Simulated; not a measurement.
`B[CH2][SnH]([Cl])[Cl]` + H–F → `[F][SnH]([Cl])[Cl]` + `BC`  (ligand exchange at the Sn–C bond)

Computed with an electronic-structure code on PBE0-D4/def2-TZVP structures; ΔE is electronic, products minus reactants. CBS: MP2 limit from def2 TZ/QZ plus the TZ coupled-cluster correction, frozen cores. This one scheme is used for every species. DFT in def2-TZVPP. B3LYP here is the variant with VWN-RPA as its local correlation; programs differ in this. HSE06 is defined as in plane-wave codes. def2 core potentials past Kr. For Sn outer-core shells are correlated without core-valence functions, which leaves a few kJ/mol of doubt a bond. Each species was taken in one conformer, which may not be the lowest.

`B[CH2][SnH]([Cl])[Cl]`:

Cartesian coordinates in Å:
```
B 0.909 -0.172 -1.320
C 0.613 0.819 -0.184
Sn -0.759 -0.259 1.075
Cl -2.817 0.799 0.917
Cl -1.086 -2.411 0.262
H 0.204 -0.211 -2.284
H 1.820 -0.941 -1.228
H 0.034 1.707 -0.445
H 1.439 1.062 0.487
H -0.357 -0.392 2.720
```

H–F:

Z-matrix (Å, degrees):
```
F
H 1 0.920
```

`[F][SnH]([Cl])[Cl]`:

Cartesian coordinates in Å:
```
F 1.247 0.414 1.350
Sn -0.077 -0.106 0.088
Cl -1.175 1.825 -0.478
Cl 1.083 -0.856 -1.742
H -1.077 -1.276 0.782
```

`BC`:

Z-matrix (Å, degrees):
```
C
B 1 1.548
H 1 1.091 2 115.2
H 1 1.105 2 103.3 3 -114.8
H 1 1.091 2 115.2 3 130.4
H 2 1.199 1 120.9 3 -157.0
H 2 1.199 1 120.9 3 26.7
```

```
             level  ΔE (kJ/mol)  difference from CCSD(T)/CBS
            PBE-D4        -34.1                         -9.2
         revPBE-D4        -33.1                         -8.2
          B3LYP-D4        -40.2                        -15.3
        r2SCAN0-D4        -35.4                        -10.5
           ωB97M-V        -37.7                        -12.8
          PBE-QIDH        -27.1                         -2.2
              BLYP        -59.2                        -34.3
            r2SCAN        -44.8                        -19.9
              PBE0        -36.6                        -11.7
           r2SCAN0        -38.2                        -13.3
             HSE06        -35.9                        -11.0
         CAM-B3LYP        -54.5                        -29.6
     CCSD/def2-SVP        -41.4                        -16.5
     HF/def2-TZVPP        -59.3                        -34.4
    MP2/def2-QZVPP        -17.5                          7.4
SCS-MP2/def2-QZVPP        -29.4                         -4.5
       CCSD(T)/CBS        -24.9                            0
```

Largest T1 diagnostic among the species: 0.012.

In def2-TZVPP, CCSD(T) changes the Hartree–Fock value by +35.6 kJ/mol (the triples alone add +3.9 kJ/mol) and MP2 changes it by +43.9 kJ/mol. Leaving LDA and LC-ωPBE aside and taking each functional with its dispersion term where it has one, the values, not all of them listed here, spread over 27.4 kJ/mol, from B97M-V to PBE-QIDH. LDA lies +15.3 kJ/mol from PBE without D4. From PBE to PBE0 (25 % exact exchange), in def2-TZVPP and without D4, ΔE moves by +5.4 kJ/mol.

CCSD(T)/CBS has its own doubt, a few kJ/mol and more with outer-core shells, so smaller differences from it don't rank the levels.

Wall-clock times of runs on species here (2 to 10 atoms): revPBE-D4/def2-TZVPP single point (4 runs), 0.15 to 2.8 s each on 2 to 4 threads; LC-wPBE/def2-TZVPP single point (2 runs), 1.5 to 3.5 s each on 2 to 4 threads; CCSD(T)/def2-QZVPP single point (2 runs), 0.75 to 6.5 s each on 2 threads, plus one NVIDIA H100 GPU for one of the runs; B97M-V/def2-TZVPP single point (4 runs), 0.45 to 14 s each on 2 to 4 threads; PBE0-D4/def2-TZVP relaxation (4 runs), 0.76 to 39 s each on 2 to 4 threads; PBE0-D4/def2-TZVP vibrational analysis (4 runs), 1.2 s to 4.1 min each on 2 to 4 threads. The processor wasn't recorded. Some GPUs were shared, so the times are rough. The program was a development build.
